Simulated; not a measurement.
Question: The table gives one normalised radial function P(r) = r R(r) of Lv in [Rn] 5f14 6d10 7s2 7p4 (r in bohr). Calculated with a radial shooting solver on a logarithmic mesh with Libxc functionals: scalar-relativistic Kohn-Sham, LDA (Slater exchange, Perdew-Wang correlation), spin-polarised, spherical densities, finite nucleus; open shells are filled with parallel spins first (spin-orbit coupling, left out, can overturn this in heavy ions); Fermi nuclear charge, rms radius 6.12 fm (estimated from 0.836 A^(1/3) + 0.57 fm).

r,P
0.001829,0.0002
0.002955,0.0007
0.004776,0.0022
0.007656,0.0071
0.01237,0.0221
0.02,0.0626
0.03232,0.1485
0.05222,0.2542
0.0844,0.2021
0.1364,-0.1748
0.2204,-0.3092
0.3562,0.3506
0.5757,0.2789
0.9229,-0.7597
1.492,-0.8843
2.41,-0.3245
3.895,-0.0435
6.295,-0.0015
10.17,0.0000

Which n and l does it have? It may be an empty orbital.

Answer: n = 6, l = 2: the number of nodes gives n - l - 1 = 3, the rise at small r (about r^(l+1), flatter next to the nucleus through relativity) gives l, and the extent must fit the shell. The curve is that of 6d down; the table hardly tells the two spins apart. 6d down: eigenvalue -26.379 eV, 3 radial nodes at r = 0.113, 0.285, 0.657 bohr, <r> = 1.40 bohr, 90 % of the charge inside 2.06 bohr.

Time and hardware: the calculation behind this needed 5.6 s of wall time on one thread (processor not recorded).
